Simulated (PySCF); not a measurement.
**Core-level binding energies of `N[CH2][GeH2][SH]`**

Compound: CH₇GeNS.
SMILES with atom numbers: `[NH2:1][CH2:2][GeH2:3][SH:4]`

Geometry (PBE0-D3(BJ)/def2-SVP, Å), atoms numbered from 1 in this order:
```xyz
11
CH7GeNS angstrom
N     -0.928    1.097    0.099
C     -0.803   -0.297   -0.282
Ge     0.994   -0.954    0.211
S      2.315    0.714   -0.416
H     -1.728    1.542   -0.346
H     -1.048    1.200    1.105
H     -1.582   -0.974    0.121
H     -0.850   -0.371   -1.381
H      1.352   -2.254   -0.533
H      1.078   -1.203    1.736
H      1.205    1.509   -0.338
```

Computed, not measured: delta-SCF UKS SCAN, pcX-2 on the ionised atom, pcseg-1 elsewhere, spin-free X2C (PySCF). Vertical ΔSCF values, vacuum level as zero.

What binding energy does each computed site have?

| atom(s) | environment | level | binding energy (eV) | count |
| --- | --- | --- | --- | --- |
| C2 | sp3 carbon bound to nitrogen | C 1s | 291.30 | 1 |
| N1 | primary amine nitrogen | N 1s | 405.49 | 1 |
| S4 | sulfur bonded to Ge and H | S 1s | 2476.25 | 1 |

Which effective nuclear charge Zeff reproduces each element's mean 1s value in the hydrogen-like formula E = 13.606 eV × Zeff²?

C (Z = 6): mean 291.3 eV, Zeff = 4.63, Z − Zeff = 1.37; N (Z = 7): mean 405.5 eV, Zeff = 5.46, Z − Zeff = 1.54; S (Z = 16): mean 2476.2 eV, Zeff = 13.49, Z − Zeff = 2.51. Means run over the listed sites, weighted by atom count.

Which photon energy gives electrons from S 1s of S4 a kinetic energy of 200 eV, and what is their de Broglie wavelength?

hν = 2476.25 + 200 = 2676.25 eV, recoil neglected; λ = 12.264 Å/√(E/eV) = 0.87 Å.

Not every level is listed. No level of germanium is listed. The structure is a single PBE0-D3(BJ)/def2-SVP conformer in the gas phase; no vibrational or solvent corrections.

Time: 24 s. Hardware: Arm Neoverse V2, one thread, no GPU (shared host).
